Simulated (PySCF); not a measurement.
C5H9NO.
Geometry (GFN2-xTB, Å), atoms numbered from 1 in this order:
```xyz
16
C5H9NO angstrom
C      2.313   -1.066    0.032
C      1.509   -0.022   -0.038
C      0.242    0.016   -0.837
N     -0.894    0.414   -0.025
C     -1.314   -0.506    0.998
C     -1.497    1.591   -0.248
O     -1.180    2.391   -1.096
H      2.102   -1.980   -0.499
H      3.224   -1.048    0.606
H      1.734    0.891    0.497
H      0.327    0.771   -1.626
H      0.043   -0.961   -1.290
H     -1.643   -1.448    0.549
H     -2.140   -0.078    1.563
H     -0.488   -0.719    1.680
H     -2.346    1.762    0.440
```

Jobs on this species (16 atoms, 54 electrons) with PySCF (density fitting). Hardware of each: an Intel Xeon Platinum 8259CL at 2.50 GHz with one thread, on a shared host. Times come from a shared host and carry two figures at best. Peak memory is the resident size of the whole Python process, interpreter and libraries included.

```json
{"level and settings": "CAM-B3LYP/pcSseg-0", "work": "shieldings, charges and field gradients, density and orbital grids written", "basis functions": "81", "SCF cycles": "?", "wall time": "?", "peak memory": "?"}
{"level and settings": "BP86/pcSseg-0, grid level 4", "work": "spin–spin couplings from 15 perturbed nuclei, spin–dipole term for 1 of them", "basis functions": "81", "SCF cycles": "?", "wall time": "?", "peak memory": "?"}
{"level and settings": "PBE0/pcSseg-1, damping 0.3 at the start, DIIS from the seventh cycle", "work": "shieldings", "basis functions": "164", "SCF cycles": "19", "wall time": "34 s", "peak memory": "0.73 GiB"}
{"level and settings": "OPBE/cc-pVDZ", "work": "shieldings, charges and field gradients", "basis functions": "143", "SCF cycles": "17", "wall time": "41 s", "peak memory": "0.58 GiB"}
{"level and settings": "PBE0/def2-SVPD, IEF-PCM dichloromethane, damping 0.3 at the start, DIIS from the seventh cycle", "work": "shieldings", "basis functions": "215", "SCF cycles": "17", "wall time": "49 s", "peak memory": "1.0 GiB"}
```

Q: Fill in the missing figures.

A: 
- CAM-B3LYP/pcSseg-0; shieldings, charges and field gradients, density and orbital grids written: 21 s, 0.52 GiB, 14 SCF cycles
- BP86/pcSseg-0, grid level 4; spin–spin couplings from 15 perturbed nuclei, spin–dipole term for 1 of them: 25 s, 0.50 GiB, 15 SCF cycles

Q: What do all jobs in the table cost together?

A: About 2.8 min; the longest takes about 29 % of that, and about 2.3 times as long as the shortest.
